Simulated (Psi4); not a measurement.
H$_{2}$MoO$_{4}$, singlet, geometry from GFN2-xTB (such geometries of metal compounds can be far from the true shape) (all electrons, no relativity).

Here is a job for Psi4.
```
memory 2 GB

molecule {
0 1
Mo    0.04556687    0.00083011    0.00560237
O     1.10220482    0.78882640   -0.97552653
O     0.86074293   -0.75306665    1.21686762
O    -0.81590576   -1.20963679   -0.94058850
H    -1.09733612   -1.94764307   -1.49061800
O    -1.06225200    1.17542170    0.70967220
H    -1.49479228    1.90042130    1.17192022
}

set {
  basis 3-21g
  scf_type pk
}

energy('pbe0')
print_variables()
```

Task: What is the computed nuclear repulsion energy (PBE0/3-21G (Psi4))?

Result: 523.7242 Eh

Task: What number of basis functions does PBE0/3-21G give?

Result: 79

Task: Estimate the dipole moment that PBE0/3-21G returns for this input.

Result: 3.72 D

Task: Give the total energy at the level PBE0/3-21G.

Result: -4258.8744 Eh
